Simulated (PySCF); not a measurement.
silver atom (Ag), doublet (core potentials on Ag).

The PySCF input:
```python
from pyscf import gto, scf, dft

mol = gto.M(
    atom='''
Ag    0.00000000    0.00000000    0.00000000
''',
    basis='def2-svpd',
    ecp={'Ag': 'def2-svpd'},
    spin=1,
    verbose=4,
)

mf = dft.UKS(mol)
mf.xc = 'pbe0'
mf.grids.atom_grid = (99, 590)
mf.grids.prune = None
mf.kernel()
```

### Question
What does this run give for the HOMO energy, total energy?

### Answer

The HOMO energy is -5.31 eV and the total energy comes out as -146.9303 Eh.

These values belong to the state on which the SCF converged, which isn't shown to be the lowest.
